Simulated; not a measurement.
Born–Oppenheimer molecular dynamics of C2H6SSi2 (11 atoms, charge 0, multiplicity 1). It goes on from the last frame of an earlier run, with new velocities.

Level of theory: RKS B3LYP-D4/STO-3G.

| Item | Value |
| --- | --- |
| ensemble | NVT, Langevin thermostat |
| time step | 1 fs |
| steps asked | 166 |
| set temperature | 400 K |
| friction | 0.001 /fs |
| seed | 503389 |

First frame:

```xyz
11
Properties=species:S:1:pos:R:3
C -0.807 2.071 0.561
C -0.288 0.872 0.016
Si 0.260 -0.757 0.833
Si 0.815 -1.410 -1.166
S -0.356 0.407 -1.747
H -0.789 2.270 1.635
H -1.041 2.925 -0.072
H -0.831 -1.583 1.319
H 1.102 -0.554 1.998
H 2.167 -1.453 -1.690
H 0.157 -2.580 -1.698
```

**Question.** What does the run give?

**Answer.** The run went to its last step.

```json
{
  "steps done": "166",
  "time covered": "166 fs",
  "mean temperature over the second half": "295 K",
  "spread of the potential energy over the second half": "8.3 meV per atom",
  "mean potential energy of the second half above the start": "-7.7 meV per atom"
}
```

The mean temperature of the second half is 26 % below the set value. A run of 0.17 ps of so small a system gives no equilibrium averages. Limits of this set-up: minimal basis.

**Question.** What happens to the structure?

**Answer.** The same pairs are bonded in the first frame and the last. Pairs count as bonded within 1.25 times the sum of covalent radii (0.12 Å more for H–H). The details hang on the random start.

**Question.** How do temperature and energy run in time?

**Answer.** 
```
time (fs)  T (K)  potential energy less start (eV)
      0.0    364                             0.000
      8.0    253                             0.125
     16.0    325                             0.017
     24.0    471                            -0.235
     32.0    326                            -0.045
     40.0    313                            -0.042
     48.0    307                            -0.030
     56.0    289                            -0.027
     64.0    234                             0.045
     72.0    182                             0.099
     80.0    317                            -0.141
     88.0    397                            -0.243
     96.0    228                            -0.016
    104.0    280                            -0.074
    112.0    321                            -0.094
    120.0    264                            -0.010
    128.0    317                            -0.083
    136.0    268                            -0.025
    144.0    394                            -0.233
    152.0    349                            -0.159
    160.0    281                            -0.096
```

The run took 4.6 min on 1 thread of Arm Neoverse V2, on a shared host, peak memory 0.096 GiB.
